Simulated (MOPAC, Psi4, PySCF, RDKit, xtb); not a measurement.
Two geometries of SMILES C#CCCC=O (C5H6O), relaxed at B3LYP-D3(BJ)/def2-SVP with one dihedral held; other torsions can differ between them too.

Structure A

```
12

C     -0.0316    -2.7286    -1.3235
C      0.1006    -1.8159    -0.5382
C      0.2474    -0.6946     0.3894
C     -0.6043     0.5317     0.0099
C     -2.0970     0.2775     0.0540
O     -2.9160     1.1233     0.3085
H     -0.1456    -3.5422    -2.0146
H     -0.0109    -1.0285     1.4101
H      1.3085    -0.3966     0.4286
H     -0.3614     0.8347    -1.0252
H     -0.3822     1.3926     0.6587
H     -2.4060    -0.7729    -0.1917
```

Structure B

```
12

C     -2.8695    -0.0500     0.3760
C     -1.6905    -0.3264     0.3945
C     -0.2628    -0.6294     0.4114
C      0.6142     0.5853     0.0344
C      2.0804     0.1991    -0.0174
O      2.5120    -0.6451    -0.7614
H     -3.9170     0.1840     0.3595
H     -0.0406    -1.4467    -0.2950
H      0.0220    -0.9989     1.4122
H      0.3226     0.9403    -0.9683
H      0.4556     1.4109     0.7444
H      2.7645     0.7481     0.6827
```

### Question
Which is lower in energy at the level DF-MP2 (frozen core)/cc-pVTZ // B3LYP-D3(BJ)/def2-SVP in Psi4 1.11, and by how much?

### Answer
A is lower, by 2.16 kJ/mol (dihedral C3–C4–C5–O6: 150° in A, 60° in B).

E(B) − E(A) in kJ/mol at the other levels, on the same two geometries: MMFF94 // B3LYP-D3(BJ)/def2-SVP (RDKit) 4.86; B3LYP/def2-TZVP // B3LYP-D3(BJ)/def2-SVP (Psi4) 1.63; B3LYP-D3(BJ)/def2-TZVP // B3LYP-D3(BJ)/def2-SVP (Psi4) 2.72; PBE/def2-TZVP // B3LYP-D3(BJ)/def2-SVP (Psi4) 2.10; PBE-D3(BJ)/def2-TZVP // B3LYP-D3(BJ)/def2-SVP (Psi4) 2.75; r2SCAN/def2-TZVP // B3LYP-D3(BJ)/def2-SVP (Psi4) 2.63; HF/cc-pVTZ // B3LYP-D3(BJ)/def2-SVP (Psi4) 1.92; UFF // B3LYP-D3(BJ)/def2-SVP (RDKit) -10.45; AM1, restricted, heats of formation // B3LYP-D3(BJ)/def2-SVP (MOPAC) 1.74; PM6, restricted, heats of formation // B3LYP-D3(BJ)/def2-SVP (MOPAC) 4.93; GFN1-xTB // B3LYP-D3(BJ)/def2-SVP (xtb) 2.84; restricted B3LYP/6-31G*, spherical d, density fitting // B3LYP-D3(BJ)/def2-SVP (PySCF) 1.60; restricted B3LYP/6-311+G**, spherical d, density fitting // B3LYP-D3(BJ)/def2-SVP (PySCF) 2.26; restricted B3LYP/3-21G // B3LYP-D3(BJ)/def2-SVP (PySCF) 2.30; restricted BP86/6-31G*, spherical d, density fitting // B3LYP-D3(BJ)/def2-SVP (PySCF) 1.85.
